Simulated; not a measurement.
Results of a calculation; reference values are marked as such.
Species: Ac LXXX. Configuration: [Ne]. Level of theory: scalar-relativistic Kohn-Sham, LB94 model potential, spin-polarised, spherical densities, finite nucleus; Fermi nuclear charge, rms radius 5.6697 fm (a radial shooting solver on a logarithmic mesh with Libxc functionals).

Normalised radial functions P(r) = r R(r), r in bohr:

```
   r/bohr * 1s, o 2s, + 2p (the largest magnitude, 7.35, reaches the edge; | marks zero, & curves that meet)
0.0008982                             +   o     *
 0.001188                             +   o       *
 0.001585                             +    o        *
 0.002097                             +     o         *
 0.002775                             |+     o           *
 0.003672                             |+      o             *
 0.004858                             | +     o               *
 0.006428                             | +      o                *
 0.008505                             |   +   o                  *
  0.01125                             |    +o                   *
  0.01489                             |  o    +               *
   0.0197                           o |         +        *
  0.02607                      o      |            &
  0.03449                o            |       *      +
  0.04563              o              |   *          +
  0.06038              o              |*           +
  0.07989                  o          *         +
   0.1057                       o     *     +
   0.1399                           o * +
   0.1851                            o*+
```

1s: eigenvalue -115361 eV, 0 radial nodes, <r> = 0.0143 bohr, 90 % of the charge inside 0.0264 bohr. 2s: eigenvalue -27446 eV, 1 radial node at r = 0.0176 bohr, <r> = 0.0594 bohr, 90 % of the charge inside 0.0924 bohr. 2p: eigenvalue -24324 eV, 0 radial nodes, <r> = 0.0546 bohr, 90 % of the charge inside 0.0890 bohr.

Time and hardware: the run behind this took 0.08 s of wall time on one thread (processor not recorded).
